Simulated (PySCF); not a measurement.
Isomers of C7H10N2, mass 122.084 u with the commonest isotopes. The calculation used PBE0/pcSseg-1 in PySCF (dipole) on a GFN2-xTB geometry, gas phase. One conformer each, none proved a minimum here; rigid rotors.

Question: Order these by out-of-plane moment Σ m c² = (Ia + Ib − Ic)/2, largest first.
A. `[CH3:1][c:2]1[cH:3][cH:4][n:5][n:6]1[CH:7]1[CH2:8][CH2:9]1` with N5–N6–C7–C8 53°
B. `[CH3:1][NH:2][NH:3][c:4]1[cH:5][cH:6][cH:7][cH:8][cH:9]1` with C1–N2–N3–C4 -94°, N2–N3–C4–C5 17°
C. `CN(C)C1=CC=CN=C1`
D. `[CH2:1]=[CH:2][n:3]1[n:4][cH:5][cH:6][c:7]1[CH2:8][CH3:9]` with C1–C2–N3–N4 0°, C6–C7–C8–C9 -97°
E. `[CH2:1]=[N:2][CH2:3][C:4](=[CH2:5])[C:6](=[CH2:7])[N:8]=[CH2:9]` with C1–N2–C3–C4 -115°, N2–C3–C4–C5 118°, C3–C4–C6–C7 -1°, C4–C6–N8–C9 -134°

Answer: E (42.60 u·Å²), A (20.98 u·Å²), D (19.05 u·Å²), B (13.25 u·Å²), C (3.55 u·Å²).

Question: Order these by dipole moment, largest first.
A. `[CH2:1]=[CH:2][n:3]1[n:4][cH:5][cH:6][c:7]1[CH2:8][CH3:9]` with C1–C2–N3–N4 0°, C6–C7–C8–C9 -97°
B. `[CH3:1][NH:2][NH:3][c:4]1[cH:5][cH:6][cH:7][cH:8][cH:9]1` with C1–N2–N3–C4 -94°, N2–N3–C4–C5 17°
C. `CN(C)c1cccnc1`
D. `[CH2:1]=[N:2][CH2:3][C:4](=[CH2:5])[C:6](=[CH2:7])[N:8]=[CH2:9]` with C1–N2–C3–C4 -115°, N2–C3–C4–C5 118°, C3–C4–C6–C7 -1°, C4–C6–N8–C9 -134°

Answer: C (3.89 D), A (2.58 D), D (1.35 D), B (0.77 D).

Question: Order these by rotational constant A, largest first.
A. `[CH2:1]=[N:2][CH2:3][C:4](=[CH2:5])[C:6](=[CH2:7])[N:8]=[CH2:9]` with C1–N2–C3–C4 -115°, N2–C3–C4–C5 118°, C3–C4–C6–C7 -1°, C4–C6–N8–C9 -134°
B. `[CH3:1][c:2]1[cH:3][cH:4][n:5][n:6]1[CH:7]1[CH2:8][CH2:9]1` with N5–N6–C7–C8 53°
C. `[CH3:1][NH:2][NH:3][c:4]1[cH:5][cH:6][cH:7][cH:8][cH:9]1` with C1–N2–N3–C4 -94°, N2–N3–C4–C5 17°
D. `N(c1cccnc1)(C)C`
E. `[CH2:1]=[CH:2][n:3]1[n:4][cH:5][cH:6][c:7]1[CH2:8][CH3:9]` with C1–C2–N3–N4 0°, C6–C7–C8–C9 -97°

Answer: C (4181 MHz), D (3601 MHz), A (3050 MHz), B (2953 MHz), E (2190 MHz).

```csv
SMILES,point group,Ia (u·Å²),Ib (u·Å²),Ic (u·Å²),κ,μa (D),μb (D),μc (D)
CN(C)c1cccnc1,near Cs,140.33,402.39,535.61,-0.76,3.42,1.83,0.20
CNNc1ccccc1,C1,120.89,494.63,589.01,-0.90,0.72,0.19,0.17
C=Cn1nccc1CC,C1,230.79,308.47,501.15,0.07,2.27,1.14,0.44
Cc1ccnn1C1CC1,C1,171.13,348.58,477.76,-0.59,0.19,2.54,0.04
C=NCC(=C)C(=C)N=C,C1,165.68,485.96,566.43,-0.86,0.79,0.09,1.09
```

Timing: 5 timed runs behind this (PBE0/pcSseg-1 NMR shielding; inputs of 19 atoms) needed 28 s to 1.8 min of wall time each (median 48 s), on one thread of Arm Neoverse V1 (where recorded). Some hosts were shared, so the times are rough.
